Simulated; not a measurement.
Ionisation ladder of dubnium, from Db I to Db IV. Each ion is in the ground configuration listed by NIST, and IE = E(next ion) - E(this ion). Calculated with a radial shooting solver on a logarithmic mesh with Libxc functionals: Dirac Kohn-Sham, BLYP, spin-unpolarised, spherical densities, finite nucleus; open shells are shared between the two j in proportion to 2j + 1; Fermi nuclear charge, rms radius 5.96 fm (estimated from 0.836 A^(1/3) + 0.57 fm).

| species | configuration | IE, Delta-SCF (eV) | -e(HOMO) (eV) | HOMO | <r> HOMO (bohr) | IE, NIST (eV) | kind | error (eV) |
|---|---|---|---|---|---|---|---|---|
| Db I | [Rn] 5f14 6d3 7s2 | 6.565 | 2.423 | 6d5/2 | 2.70 | 6.8 | theory | -0.235 |
| Db II | [Rn] 5f14 6d2 7s2 | 16.920 | 10.025 | 6d5/2 | 2.37 | 14 | theory | +2.920 |
| Db III | [Rn] 5f14 6d2 7s1 | 24.578 | 18.004 | 6d5/2 | 2.23 | 23 | theory | +1.478 |
| Db IV | [Rn] 5f14 6d2 | 32.612 | 26.662 | 6d5/2 | 2.13 | 33 | theory | -0.388 |

Reference values: NIST Atomic Spectra Database (exp. = measured, semi-emp. = semi-empirical, theory = theoretical value adopted there). Errors are taken from the NIST values before rounding. The ionisation energy per charge of the ion left behind rises most, in proportion, at Db II ([Rn] 5f14 6d2 7s2), from 6.565 to 8.460 eV. Spin polarisation and multiplet splitting are left out, so open shells lie too high by an amount that depends on their filling. Sharing an open shell by 2j + 1 raises it above the true ground level by a part of the spin-orbit splitting, which enters the differences from NIST.

Beside tabulated values, note that spin-unpolarised runs miss the spin-polarisation part of the exchange energy of open shells.

Cost: 5 timed runs behind this needed 0.23 to 3.8 s of wall time each (median 0.23 s), on one thread (processor not recorded).
